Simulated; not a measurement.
Tm, configuration [Xe] 4f13 6s2. Method: Dirac Kohn-Sham, PBE, spin-unpolarised, spherical densities, finite nucleus; open shells fill j = l - 1/2 first; Fermi nuclear charge, rms radius 5.2256 fm; computed with a radial shooting solver on a logarithmic mesh with Libxc functionals.

Unscreened Slater integrals over Kohn-Sham orbitals (cm^-1). Large and small components are both included.

\begin{tabular}{lr}
integral & value \\ \hline
F0(4f7/2,4f7/2) & 255810 \\
F2(4f7/2,4f7/2) & 117400 \\
F4(4f7/2,4f7/2) & 72925 \\
F6(4f7/2,4f7/2) & 52269 \\
F0(4f7/2,4f5/2) & 258970 \\
F2(4f7/2,4f5/2) & 119100 \\
F4(4f7/2,4f5/2) & 74028 \\
G2(4f7/2,4f5/2) & 118770 \\
G4(4f7/2,4f5/2) & 73832 \\
G6(4f7/2,4f5/2) & 52933 \\
F0(4f7/2,6s1/2) & 65491 \\
G3(4f7/2,6s1/2) & 2153.5 \\
F0(4f7/2,5p3/2) & 157470 \\
F2(4f7/2,5p3/2) & 52236 \\
G2(4f7/2,5p3/2) & 28264 \\
G4(4f7/2,5p3/2) & 21295 \\
F0(4f5/2,4f5/2) & 262200 \\
F2(4f5/2,4f5/2) & 120880 \\
F4(4f5/2,4f5/2) & 75178 \\
F0(4f5/2,6s1/2) & 65590 \\
G3(4f5/2,6s1/2) & 2017.7 \\
F0(4f5/2,5p3/2) & 158370 \\
F2(4f5/2,5p3/2) & 51780 \\
G2(4f5/2,5p3/2) & 27364 \\
G4(4f5/2,5p3/2) & 20739 \\
F0(6s1/2,6s1/2) & 49928 \\
F0(6s1/2,5p3/2) & 63046 \\
G1(6s1/2,5p3/2) & 4683.6 \\
F0(5p3/2,5p3/2) & 131120 \\
F2(5p3/2,5p3/2) & 70011 \\
\end{tabular}

Cost: the run behind this took 0.38 s of wall time on one thread of Arm Neoverse N1. The host was shared with other jobs, which can slow a run.
